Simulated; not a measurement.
Kinetic energies: the exact non-interacting value of the Kohn-Sham orbitals and orbital-free approximations, in hartree. Species: Al3+ [Ne]; Ho49+ [Ar]; Mn+ [Ar] 3d5 4s1; Se4+ [Ar] 3d10 4s2; Hg2+ [Xe] 4f14 5d10. All-electron calculation, non-relativistic Kohn-Sham, exchange-only B88, spin-polarised, spherical densities, point nucleus. Program: a radial shooting solver on a logarithmic mesh with Libxc functionals. Every spin shell is full or empty, so the densities are truly spherical. Functionals are evaluated on that one density, not self-consistently.

functional,Al3+,Ho49+,Mn+,Se4+,Hg2+
exact,239.989,9824.79,1149.74,2396.24,18408.4
Thomas-Fermi,221.52,9164.0,1073.6,2251.7,17558
von Weizsacker,156.69,4661.9,606.32,1135.7,6517.2
TF + vW,378.20,13826,1679.9,3387.4,24075
TF + vW/9,238.93,9682.0,1141.0,2377.9,18282
TF + vW/5,252.85,10096,1194.9,2478.8,18861
LC94,240.41,9754.3,1149.6,2396.1,18411
APBEK,240.71,9760.8,1150.8,2398.0,18416
revAPBEK,241.70,9783.1,1153.9,2403.4,18441
Pearson,235.65,9639.3,1134.5,2368.8,18253
LKT,320.86,11966,1442.4,2931.7,21337
PG1,306.17,11512,1383.2,2819.8,20691
DePristo-Kress,240.26,9747.3,1148.8,2393.5,18371

Run times: 5 timed runs behind this took 0.1 to 0.29 s of wall time each (median 0.18 s), on one thread (processor not recorded).
